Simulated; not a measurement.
Basis sets compared for GeCl3(nBu) (C4H9Cl3Ge). Charge 0, multiplicity 1. Geometry PBE0-D4/def2-SVP. The program on 4 threads of Arm Neoverse V1 on a shared host; times are rough, and most runs start from earlier orbitals.

| atom | x (Å) | y (Å) | z (Å) |
| --- | --- | --- | --- |
| C1 | -0.435 | -0.853 | 0.046 |
| C2 | -0.282 | 0.647 | 0.274 |
| C3 | 1.108 | 1.052 | 0.760 |
| C4 | 2.228 | 0.778 | -0.232 |
| Cl5 | -2.420 | -3.457 | -0.797 |
| Cl6 | -3.664 | -0.753 | 0.984 |
| Cl7 | -2.766 | -0.368 | -2.333 |
| Ge8 | -2.224 | -1.342 | -0.498 |
| H9 | -0.223 | -1.431 | 0.961 |
| H10 | 0.234 | -1.231 | -0.744 |
| H11 | -0.515 | 1.184 | -0.662 |
| H12 | -1.032 | 0.979 | 1.011 |
| H13 | 1.087 | 2.129 | 0.998 |
| H14 | 1.321 | 0.538 | 1.715 |
| H15 | 3.194 | 1.145 | 0.148 |
| H16 | 2.349 | -0.297 | -0.436 |
| H17 | 2.039 | 1.279 | -1.195 |

Another isomer (singlet) lies 0.09 eV lower at PBE0-D4/def2-TZVP; other spin states weren't run for this one.

Binding counts from free atoms (C triplet, Cl doublet, Ge triplet, H doublet) in the same basis, without a counterpoise term.

| level | functions | energy (Eh) | HOMO (eV) | LUMO (eV) | binding per atom (eV) | wall time |
| --- | --- | --- | --- | --- | --- | --- |
| HF/STO-3G | 74 | -3570.5814 | -10.38 | 5.98 | 3.72 | 0.6 s |
| PBE-D4/def2-SVP | 187 | -3613.6999 | -7.39 | -1.80 | 3.96 | 3.3 s |
| PBE0-D4/def2-SVP | 187 | -3613.9052 | -8.75 | -0.84 | 3.92 | 5.5 s |

Problem. Estimate the rows for HF/def2-TZVP, PBE-D4/def2-TZVP (with forces), PBE0-D4/def2-TZVP.

Solution. 
```
                         level  functions  energy (Eh)  HOMO (eV)  LUMO (eV)  binding per atom (eV)  wall time
                  HF/def2-TZVP        337   -3610.8308     -11.77       2.87                   2.90       12 s
PBE-D4/def2-TZVP (with forces)        337   -3614.6145      -7.53      -2.10                   3.93        8 s
             PBE0-D4/def2-TZVP        337   -3614.8097      -8.80      -1.12                   3.89       15 s
```
